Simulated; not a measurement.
At64+, configuration [Ar] 3d3.

All-electron calculation, Dirac Kohn-Sham, exchange-only PBE, spin-unpolarised, spherical densities, finite nucleus; open shells fill j = l - 1/2 first; Fermi nuclear charge, rms radius 5.5391 fm. Program: a radial shooting solver on a logarithmic mesh with Libxc functionals.

Energy parts (eV):
part                   energy
total              -505773.05
kinetic             614243.69
electron-nucleus  -1173469.74
Hartree              59866.85
exchange             -6413.85

Orbitals (lengths in bohr, moments of r in powers of bohr):
orbital  occ.  eigenvalue (eV)       <r^4>  small-component weight
1s1/2       2        -100504.6   2.955e-07                1.06e-01
2s1/2       2        -22040.57  0.00004038                2.49e-02
2p1/2       2        -21425.01  0.00002350                2.50e-02
2p3/2       4        -18793.84  0.00003914                2.18e-02
3s1/2       2        -8424.799    0.001199                9.34e-03
3p1/2       2        -8177.884    0.001000                9.27e-03
3p3/2       4        -7507.578    0.001402                8.42e-03
3d3/2       3        -7155.475   0.0008331                8.21e-03
3d5/2       0        -7006.863   0.0009202                7.99e-03

The highest occupied level is 3d3/2 at -7155.5 eV. The density falls to 0.001 e/bohr^3 at r = 0.52 bohr.

Timing: the calculation behind this took 0.07 s of wall time on one thread (processor not recorded).
